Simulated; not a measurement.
Reactions of `C#[C][GeH3]`.

Program: an electronic-structure code. Geometries: PBE0-D4/def2-TZVP. ΔE: electronic, gas phase. CCSD(T)/CBS is the MP2 limit (def2-TZVPP, def2-QZVPP) plus CCSD(T) − MP2 in def2-TZVPP, frozen cores. This one scheme is used for every species. Functionals use def2-TZVPP. For Ge, Se outer-core shells are correlated without core-valence functions, which leaves a few kJ/mol of doubt a bond. Scalar relativity is left out up to krypton. Each species was taken in one conformer, which may not be the lowest.

```json
{"reaction": "`C#[C][GeH3]` + `CSS` → `CS[S][GeH3]` + `C#C`", "B2PLYP (eV)": "-0.28", "PBE-D4 (eV)": "-0.36", "CCSD(T)/CBS(def2) (eV)": "-0.32"}
{"reaction": "`C#[C][GeH3]` + `OC(O)F` → `OC(F)[O][GeH3]` + `C#C`", "B2PLYP (eV)": "-0.17", "PBE-D4 (eV)": "-0.13", "CCSD(T)/CBS(def2) (eV)": "-0.16"}
{"reaction": "`C#[C][GeH3]` + `[GeH3][SeH]` → `[GeH3][Se][GeH3]` + `C#C`", "B2PLYP (eV)": "-0.43", "PBE-D4 (eV)": "-0.49", "CCSD(T)/CBS(def2) (eV)": "-0.48"}
{"reaction": "`C#[C][GeH3]` + `NB(O)F` → `OB(F)[NH][GeH3]` + `C#C`", "B2PLYP (eV)": "0.05", "PBE-D4 (eV)": "0.08", "CCSD(T)/CBS(def2) (eV)": "0.03"}
{"reaction": "`C#[C][GeH3]` + `[F][AlH][F]` → `C#[C][Al]([F])[F]` + GeH₄", "B2PLYP (eV)": "-0.44", "PBE-D4 (eV)": "-0.44", "CCSD(T)/CBS(def2) (eV)": "-0.43"}
{"reaction": "`C#[C][GeH3]` + `[SiH3]N[SiH3]` → `[SiH3][N]([SiH3])[GeH3]` + `C#C`", "B2PLYP (eV)": "0.10", "PBE-D4 (eV)": "0.08", "CCSD(T)/CBS(def2) (eV)": "0.02"}
{"reaction": "`C#[C][GeH3]` + `C[SiH2]N` → `C[SiH2][NH][GeH3]` + `C#C`", "B2PLYP (eV)": "0.10", "PBE-D4 (eV)": "0.11", "CCSD(T)/CBS(def2) (eV)": "0.07"}
{"reaction": "`C#[C][GeH3]` + `C[SeH]` → `C#C[Se]C` + GeH₄", "B2PLYP (eV)": "0.44", "PBE-D4 (eV)": "0.32", "CCSD(T)/CBS(def2) (eV)": "0.48"}
```

Largest T1 diagnostic: 0.014, for `C#[C][Al]([F])[F]`.

Wall times of runs on species here (4 to 13 atoms): PBE-D4/def2-TZVPP single point (19 runs), 0.4 to 3.6 s each on 2 to 4 threads; CCSD(T)/def2-QZVPP single point (4 runs), 10 to 33 s each on 2 threads, plus one NVIDIA H100 GPU for 2 of the runs; MP2/def2-QZVPP single point (15 runs), 8.5 to 39 s each on 2 to 4 threads; PBE0-D4/def2-TZVP vibrational analysis (17 runs), 6 s to 4 min each on 2 to 4 threads. They ran on various Arm Neoverse processors (where recorded). Some hosts and some GPUs were shared, and the program was a development build.
